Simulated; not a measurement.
Values are calculated unless marked as measured or tabulated.
Species: No8+. Configuration: [Xe] 4f14 5d9 5f12 6s2 6p3 (not the ground configuration). Code: a radial shooting solver on a logarithmic mesh with Libxc functionals. Model: non-relativistic Kohn-Sham, PBE, spin-polarised, spherical densities, point nucleus; open shells are filled with parallel spins first (spin-orbit coupling, left out, can overturn this in heavy ions); relativity is left out, which matters for an element this heavy.

Normalised radial functions P(r) = r R(r), r in bohr:

| r | 5f down |
|---|---|
| 0.0007593 | 0.0000 |
| 0.001013 | 0.0000 |
| 0.001351 | 0.0000 |
| 0.001816 | 0.0000 |
| 0.002422 | 0.0000 |
| 0.00323 | 0.0000 |
| 0.004309 | 0.0000 |
| 0.005747 | 0.0000 |
| 0.007665 | 0.0001 |
| 0.01022 | 0.0003 |
| 0.01363 | 0.0008 |
| 0.01833 | 0.0023 |
| 0.02445 | 0.0062 |
| 0.03261 | 0.0162 |
| 0.04349 | 0.0397 |
| 0.05801 | 0.0906 |
| 0.07737 | 0.1874 |
| 0.1032 | 0.3419 |
| 0.1376 | 0.5290 |
| 0.1851 | 0.6531 |
| 0.2468 | 0.5489 |
| 0.3292 | 0.1216 |
| 0.4391 | -0.5183 |
| 0.5856 | -1.0489 |
| 0.781 | -1.1828 |
| 1.042 | -0.9326 |
| 1.389 | -0.5373 |
| 1.868 | -0.2118 |
| 2.491 | -0.0542 |
| 3.323 | -0.0074 |
| 4.432 | -0.0004 |

5f down: eigenvalue -133.02 eV, 1 radial node at r = 0.349 bohr, <r> = 0.867 bohr, 90 % of the charge inside 1.31 bohr.

The run behind this took 0.23 s (wall time) on one thread (processor not recorded).
